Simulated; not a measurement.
Reactions of CH₈O₂Si₂, SMILES `OC[SiH2][SiH2]O`.

Gas-phase electronic energies from the program, PBE0-D4/def2-TZVP geometries. CCSD(T)/CBS is the MP2 limit (def2-TZVPP, def2-QZVPP) plus CCSD(T) − MP2 in def2-TZVPP, frozen cores. This one scheme is used for every species. Functionals use def2-TZVPP. B3LYP here is the variant with VWN-RPA as its local correlation; programs differ in this. Elements past krypton have def2 core potentials. For As, Sn, Te outer-core shells are correlated without core-valence functions, which leaves a few kJ/mol of doubt a bond. Scalar relativity is left out up to krypton. Each species was taken in one conformer, which may not be the lowest.

```
                                                    reaction  PBE0-D4 (eV)  B3LYP-D4 (eV)  B2PLYP (eV)  CCSD/CBS(def2) (eV)
           `OC[SiH2][SiH2]O` + H₂O → `OC[SiH2]O` + `O[SiH3]`         -0.85          -1.00        -1.09                -1.02
           `OC[SiH2][SiH2]O` + H–F → `OC[SiH2]F` + `O[SiH3]`         -1.28          -1.48        -1.57                -1.49
`OC[SiH2][SiH2]O` + `B[AsH2]` → `B[AsH]CO` + `O[SiH2][SiH3]`          0.16           0.15         0.13                 0.15
      `OC[SiH2][SiH2]O` + H₂Te → `OC[SiH2][TeH]` + `O[SiH3]`         -0.64          -0.66        -0.70                -0.72
          `OC[SiH2][SiH2]O` + H₂S → `O[SiH2][SiH2]S` + CH₃OH         -0.85          -0.82        -0.81                -0.81
      `OC[SiH2][SiH2]O` + `C=N` → `C=N[SiH2][SiH2]O` + CH₃OH         -0.54          -0.60        -0.59                -0.55
      `OC[SiH2][SiH2]O` + H₂Te → `OC[TeH]` + `O[SiH2][SiH3]`          0.12           0.10         0.10                 0.12
          `OC[SiH2][SiH2]O` + PH₃ → `O[SiH2][SiH2]P` + CH₃OH         -0.52          -0.46        -0.45                -0.46
           `OC[SiH2][SiH2]O` + H–F → `O[SiH2][SiH2]CF` + H₂O          0.00          -0.05        -0.03                 0.01
`OC[SiH2][SiH2]O` + `[SnH4]` → `O[SiH2][SiH2][SnH3]` + CH₃OH         -0.64          -0.59        -0.57                -0.64
```

Q: Give the CCSD(T)/CBS values in the same order. (Best estimate.)

A: the program gave: -0.99, -1.44, 0.14, -0.73, -0.82, -0.55, 0.09, -0.47, 0.02, -0.65 eV.

Largest T1 diagnostic: 0.014, for `B[AsH2]`.

Wall-clock times of runs on species here (2 to 13 atoms): PBE0-D4/def2-TZVPP single point (22 runs), 0.15 to 4.3 s each on 2 to 4 threads; CCSD(T)/def2-QZVPP single point (8 runs), 0.75 to 87 s each on 2 threads, plus one NVIDIA H100 GPU for one of the runs; MP2/def2-QZVPP single point (14 runs), 4.3 to 30 s each on 2 to 4 threads; PBE0-D4/def2-TZVP vibrational analysis (19 runs), 0.8 s to 3.7 min each on 2 to 4 threads. They ran on various AMD EPYC, Arm Neoverse and Intel Xeon processors (where recorded). Some hosts and some GPUs were shared with other jobs. The program was a development build.
